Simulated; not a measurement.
Species: Sc. Configuration: [Ar] 4s2 5s1 (not the ground configuration). Calculated with a radial shooting solver on a logarithmic mesh with Libxc functionals: non-relativistic Kohn-Sham, SCAN, spin-unpolarised, spherical densities, point nucleus; meta-GGA in the generalised Kohn-Sham scheme.

Normalised radial functions P(r) = r R(r), r in bohr:

```
   r/bohr * 5s (the largest magnitude, 0.377, reaches the edge; | marks zero)
 0.003201                             *
 0.004339                             |*
 0.005833                             |*
 0.007842                             |*
  0.01063                             |*
  0.01429                             | *
  0.01921                             | *
  0.02583                             | *
  0.03501                             | *
  0.04707                             | *
  0.06328                             | *
  0.08576                             |*
   0.1153                            *|
    0.155                          *  |
   0.2101                         *   |
   0.2825                         *   |
   0.3798                            *|
   0.5106                             |  *
    0.692                             |     *
   0.9303                             |     *
    1.251                             *
    1.695                      *      |
    2.279                 *           |
    3.064                    *        |
    4.153                             | *
    5.583                             |                *
    7.507                             |                          *
    10.09                             |                         *
    13.68                             |             *
    18.39                             |   *
    24.72                             |*
```

5s: eigenvalue -1.387 eV, 4 radial nodes at r = 0.0967, 0.413, 1.28, 3.98 bohr, <r> = 9.22 bohr, 90 % of the charge inside 13.0 bohr.

The calculation behind this needed 0.2 s of wall time on one thread (processor not recorded).
